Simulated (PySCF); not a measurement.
Work out the structure from these simulated measurements.

Formula: C2H7ClSi.

- Rotational structure: rotational constants A, B, C: 5.331, 3.235, 2.279 GHz [PBE0-D3(BJ)/def2-SVP]
- Triplet: lowest triplet excitation (Tamm–Dancoff): 7.23 eV [TDA B3LYP/def2-SVPD]
- 1H NMR: chemical shifts (computed TMS as zero) by class: 5.08 (1 H), 0.41 (6 H) ppm [GIAO B3LYP/pcSseg-1]
- XPS: Si2p3/2 107.4, Cl2p3/2 205.6, C1s 290.5 (×2), Si1s 1847.2, Cl1s 2828.2 eV [ΔSCF SCAN, pcX-2 on the ionised atom, pcseg-1 elsewhere, spin-free X2C, 2p3/2 from a spin–orbit splitting computed afterwards within the 2p shell]
- UV, first state: lowest singlet excitation: 7.59 eV (163 nm, f = 0.000) [TDDFT B3LYP/def2-SVPD]
- Valence photoelectron: vertical ionisation energy: 10.56 eV [ΔSCF B3LYP/def2-SVPD]
- 13C NMR: chemical shifts (computed TMS as zero) by class: 2.9 (2 C) ppm [GIAO B3LYP/pcSseg-1]
- Dipole: 2.24 D [B3LYP/def2-SVPD]

The electronic properties come from PySCF, for the isolated species, density fitting. Levels stand in brackets. Isolated species at its PBE0-D3(BJ)/def2-SVP geometry, gas phase. Each NMR value is the plain mean over a class of atoms that symmetry, rotation or inversion makes alike.

Question: Give a SMILES that accounts for the data.

Answer: 2 carbons fall into 1 class: carbon bonded to Si and 3 H (2.9 ppm, 2 C). Hydrogen classes from least to most shielded: 1 H on a silicon bonded to 2 C, Cl and H (5.08 ppm), 6 H on 2 like atoms (carbon bonded to Si and 3 H) (0.41 ppm). The core levels belong to: Si2p3/2 107.4 eV, silicon bonded to 2 C, Cl and H; Cl2p3/2 205.6 eV, chlorine bonded to Si; C1s 290.5 eV, carbon bonded to Si and 3 H; Si1s 1847.2 eV, silicon bonded to 2 C, Cl and H; Cl1s 2828.2 eV, chlorine bonded to Si. The optimised geometry has point group Cs and is an asymmetric top. Structure: SiHMe2Cl, `Cl[SiH](C)C`. Computed isomers that give other values at the same levels: `[SiH3]CCCl` (core binding energies: Si2p3/2 107.0, Cl2p3/2 205.7, C1s 290.8, C1s 292.5, Si1s 1846.7, Cl1s 2828.3 eV); `CC[SiH2]Cl` (core binding energies: Si2p3/2 107.6, Cl2p3/2 205.8, C1s 290.6, C1s 291.1, Si1s 1847.4, Cl1s 2828.4 eV). The assignments are read from this structure; whether some other isomer fits the data as well wasn't checked.

Cost: 6 timed runs behind this (inputs of 11 atoms) took 7.2 to 77 s of wall time each (median 30 s), on one thread of Arm Neoverse V1 (where recorded). Among them: B3LYP/pcSseg-1 NMR shielding, 7.2 s; PBE0-D3(BJ)/def2-SVP geometry optimisation, 30 s; TDDFT B3LYP/def2-SVPD, 77 s. Each time covers all that its run computed. Some hosts were shared, so the times are rough.
